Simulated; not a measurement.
W(NCH)(CO)5 (C6HNO5W), relaxed as a triplet with UKS r2SCAN-D4/def2-SVP, starting from the r2SCAN-D4/def2-SVP geometry of the neutral singlet. Force threshold 0.03 eV/Å.

In the def2 sets W takes a core potential; there is no spin–orbit coupling. At r2SCAN-D4/def2-SVP a singlet of charge 0 lies 2.69 eV below the triplet, each at its own geometry.

Start:

Cartesian coordinates in Å:
```
W 0.025 -0.045 -0.315
N -0.142 0.262 1.814
C -0.231 0.427 2.960
H -0.314 0.580 4.025
C 0.179 -0.333 -2.306
O 0.267 -0.498 -3.447
C 1.839 0.948 -0.330
O 2.850 1.497 -0.361
C -1.787 -1.042 -0.324
O -2.794 -1.600 -0.353
C -0.956 1.742 -0.661
O -1.501 2.734 -0.876
C 1.008 -1.836 0.009
O 1.557 -2.836 0.166
```

```tsv
step	energy (eV)	largest force component (eV/Å)	SCF passes
1	-19766.8242	1.317	35
2	-19766.9073	0.380	41
3	-19766.9324	0.524	37
4	-19766.9914	0.614	37
5 (rejected)	-19766.9573	0.740	37
6	-19767.0171	0.280	32
7	-19767.0221	0.115	33
8	-19767.0236	0.030	28
9	-19767.0252	0.109	29
10	-19767.0262	0.158	32
11	-19767.0270	0.092	29
12	-19767.0272	0.010	30
13	-19767.0273	0.012	28
```

Force components are those of the run's own axes.

End:

```xyz
14

W     0.0388   -0.0569   -0.4189
N    -0.1461    0.2668    1.8580
C    -0.2364    0.4309    2.9994
H    -0.3194    0.5851    4.0664
C     0.1712   -0.3561   -2.4074
O     0.2470   -0.5273   -3.5453
C     1.8496    0.9945   -0.1098
O     2.8664    1.5092   -0.3446
C    -1.8257   -1.0244   -0.1169
O    -2.8021   -1.6063   -0.3642
C    -0.9401    1.7293   -0.7391
O    -1.4873    2.7274   -0.9236
C     1.0180   -1.8376   -0.0713
O     1.5661   -2.8345    0.1174
```

By distances, no bond broke or formed. The bond that changes most is W1–N2, from 2.16 to 2.31 Å (atoms count from 1).

The force fell under the threshold at step 12, but the optimiser went on. No frequencies were taken in this run, so the end may be a saddle point.

It took 43 s on 6 threads of Intel Xeon 6975P-C on a shared host.
